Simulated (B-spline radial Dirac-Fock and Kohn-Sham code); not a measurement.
## Pa³⁺: non-radiative channels of the N2 vacancy

System: Pa³⁺, configuration [Rn] 5f2.

Method: independent-particle radiative and Coulomb Auger rates from relativistic LDA hole-state orbitals, with Dirac-Fock energies. Computed with a B-spline atomic structure program. Kinetic energies are configuration averages from the vacuum level; the two-hole energies are estimated from single-hole states.

```
transition  kinetic energy (eV)  width (meV)  share (%)
   N2-N4N6                45.32         1310       10.0
   N2-N4N7                51.96         3130       23.9
   N2-N3O4                65.95          221        1.7
   N2-N3O5                73.94          348        2.7
   N2-N5N6                82.54          708        5.4
   N2-N5N7                94.93          196        1.5
   N2-N4O1                109.8          733        5.6
   N2-N5O1                149.9          114        0.9
   N2-N4O2                175.4          589        4.5
   N2-N5O2                215.1          482        3.7
   N2-N4O3                226.8          747        5.7
   N2-N5O3                267.0          102        0.8
   N2-N4O4                326.9          408        3.1
   N2-N4O5                334.2          609        4.7
   N2-N4P1                385.9          144        1.1
   N2-N4P2                407.8         96.9        0.7
   N2-N4P3                417.7          123        0.9
   N2-N6N7                435.4          222        1.7
   N2-N6O1                493.9          101        0.8
   N2-N6O2                559.4          396        3.0
   N2-N7O2                569.1          609        4.7
   N2-N6O4                710.7          116        0.9
   N2-N6O5                718.3         99.6        0.8
   N2-N7O4                720.4          251        1.9
```

Coster-Kronig rates are the weakest part of this model and often come out 1.5 to 2.5 times too large. Super-Coster-Kronig decay this fast strains the one-particle picture, and such widths tend to come out too large. The listed channels hold 91 % of the non-radiative rate. Summed by principal shells, of 13.1 eV in all: NNO 47.8 %, NNN 42.9 %, NNP 5.8 %, NOO 2.8 %, NOP 0.6 %.
